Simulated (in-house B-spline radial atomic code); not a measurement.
Ionising Am²⁺ with different functionals

Computed with a radial B-spline atomic code at the basis-set limit: four-component Dirac-Coulomb Hamiltonian, Fermi nucleus of rms radius 5.9048 fm, spin-restricted, spherical fractional occupations for the functionals. The ionisation energy is the difference of two self-consistent energies, [Rn] 5f7 → [Rn] 5f6, without Breit or QED terms; ε is the level of the shell that loses the electron (mean over j). The electron is taken from both j subshells in proportion to 2j + 1, so the result is a j average, not the step between ground levels.

Hybrids are left out here: with spherical fractional occupations of an open shell their exact exchange keeps a self-interaction that integer-occupation calculations don't have.

```json
{"method": "LDA VWN5", "rung": "LDA", "ΔSCF (eV)": "22.71", "-ε(5f) (eV)": "16.16"}
{"method": "relativistic LDA", "rung": "LDA", "ΔSCF (eV)": "22.84", "-ε(5f) (eV)": "16.27"}
{"method": "LDA PW92", "rung": "LDA", "ΔSCF (eV)": "22.70", "-ε(5f) (eV)": "16.15"}
{"method": "LDA exchange-only", "rung": "LDA", "ΔSCF (eV)": "21.13", "-ε(5f) (eV)": "14.66"}
{"method": "PBE", "rung": "GGA", "ΔSCF (eV)": "22.45", "-ε(5f) (eV)": "15.90"}
{"method": "PBEsol", "rung": "GGA", "ΔSCF (eV)": "22.48", "-ε(5f) (eV)": "15.92"}
{"method": "BLYP", "rung": "GGA", "ΔSCF (eV)": "22.27", "-ε(5f) (eV)": "15.76"}
{"method": "RPBE", "rung": "GGA", "ΔSCF (eV)": "22.40", "-ε(5f) (eV)": "15.85"}
{"method": "PW91", "rung": "GGA", "ΔSCF (eV)": "22.52", "-ε(5f) (eV)": "15.98"}
{"method": "BP86", "rung": "GGA", "ΔSCF (eV)": "22.53", "-ε(5f) (eV)": "15.98"}
{"method": "AM05", "rung": "GGA", "ΔSCF (eV)": "22.48", "-ε(5f) (eV)": "15.91"}
{"method": "OLYP", "rung": "GGA", "ΔSCF (eV)": "22.63", "-ε(5f) (eV)": "16.02"}
```

**Question.** How do they compare with the NIST value?

**Answer.** NIST lists 21.7 eV ± 0.4 (semi-empirical, ground level to ground level). Errors run from -0.57 to +1.14 eV. The correlated functionals all miss on the same side by more than they spread, so the cause is common to them (Breit-QED terms, spin polarisation, the choice among j levels, multiplet and fine-structure energies, or a listed next ion that isn't the cheapest removal here) and closeness doesn't rank the functionals.

Time and hardware: 12 timed runs behind this took 4.5 to 5.1 s of wall time each (median 4.7 s), on one thread (processor not recorded).
